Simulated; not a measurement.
Lv, 116 electrons, occupied as [Rn] 5f14 6d10 7p4 6f2 (a chosen configuration; the ground configuration is not known). All-electron calculation, Dirac Kohn-Sham, exchange-only PBE, spin-unpolarised, spherical densities, point nucleus; open shells fill j = l - 1/2 first. Program: a radial shooting solver on a logarithmic mesh with Libxc functionals.

Spin-orbit splittings of the eigenvalues, e(l+1/2) - e(l-1/2), with zeta = 2 splitting/(2l+1) and mean radii in bohr:

shell	occ.	splitting (eV)	zeta (eV)	<r> j=l-1/2	<r> j=l+1/2
2p	6	13450	8967	0.02852	0.04282
3p	6	3278	2185	0.09169	0.1172
3d	10	525.9	210.4	0.09967	0.1064
4p	6	945.5	630.3	0.2092	0.2553
4d	10	144.3	57.72	0.2463	0.2580
4f	14	42.96	12.27	0.2369	0.2424
5p	6	277.9	185.3	0.4264	0.5148
5d	10	37.75	15.10	0.5399	0.5649
5f	14	8.515	2.433	0.6350	0.6498
6p	6	63.60	42.40	0.8886	1.106
6d	10	5.725	2.290	1.344	1.429
6f	2	0.01320	0.003773	10.41	10.84
7p	4	8.476	5.651	2.180	2.860

Timing: the calculation behind this took 0.4 s of wall time on one thread (processor not recorded).
